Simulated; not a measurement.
`C[CH2][GeH2][NH2]` + HCl → `C[CH2][GeH2][Cl]` + NH₃  (ligand exchange at a Ge–N bond)

Computed with an electronic-structure code on PBE0-D4/def2-TZVP structures; ΔE is electronic, products minus reactants. CCSD(T)/CBS adds triple-zeta CCSD(T) − MP2 to the extrapolated MP2 energy (def2 sets, frozen cores). This one scheme is used for every species. DFT in def2-TZVPP. For Ge outer-core shells are correlated without core-valence functions, which leaves a few kJ/mol of doubt a bond. Scalar relativity is left out up to krypton. Each species was taken in one conformer, which may not be the lowest.

(1) Is it downhill or uphill in electronic energy at CCSD(T)/CBS, and by how much? (Estimate.)

(2) What do these levels give: PBE0-D4, r2SCANh-D4, CAM-B3LYP-D4, revPBE, r2SCAN, LC-ωPBE, CCSD/def2-SVP, HF/def2-TZVPP, SCS-MP2/def2-TZVPP, CCSD(T)/def2-TZVPP, MP2/def2-QZVPP, MP2/CBS(def2)? (Best estimate.)

(3) What do rigid-rotor, harmonic-oscillator terms from PBE0-D4/def2-TZVP frequencies (298.15 K, 1 bar) make of the CCSD(T)/CBS value? (Estimate.)

Largest T1 diagnostic among the species: 0.010.

Answers

(1) The program gave: Downhill: ΔE = -81.6 kJ/mol.

(2) The calculation gave: PBE0-D4 -86.4, r2SCANh-D4 -86.7, CAM-B3LYP-D4 -82.2, revPBE -86.1, r2SCAN -86.4, LC-ωPBE -81.3, CCSD/def2-SVP -76.5, HF/def2-TZVPP -90.2, SCS-MP2/def2-TZVPP -79.6, CCSD(T)/def2-TZVPP -77.7, MP2/def2-QZVPP -82.8, MP2/CBS(def2) -84.4 kJ/mol.

(3) Computed: ΔZPE = +9.2 kJ/mol, ΔH = -72.9 kJ/mol, ΔS = 2 J/(mol·K), ΔG = -73.5 kJ/mol.

In def2-TZVPP, CCSD(T) changes the Hartree–Fock value by +12.6 kJ/mol (the triples alone add +0.7 kJ/mol) and MP2 changes it by +9.8 kJ/mol. At CCSD(T), def2-SVP lies +6.3 kJ/mol from the extrapolated value and def2-TZVPP +4.0 kJ/mol.

Wall-clock times of runs on species here (2 to 13 atoms): PBE0-D4/def2-TZVPP single point (4 runs), 0.2 to 4 s each; B3LYP-D4/def2-TZVPP single point (4 runs), 0.25 to 6.5 s each; PBE0-D4/def2-TZVP relaxation (4 runs), 0.65 to 30 s each; CCSD(T)/def2-TZVPP single point (4 runs), 0.25 s to 5.6 min each. They ran on 2 to 4 threads of AMD EPYC 7R13 or Arm Neoverse V1 (where recorded). Some hosts were shared with other jobs. The program was a development build.
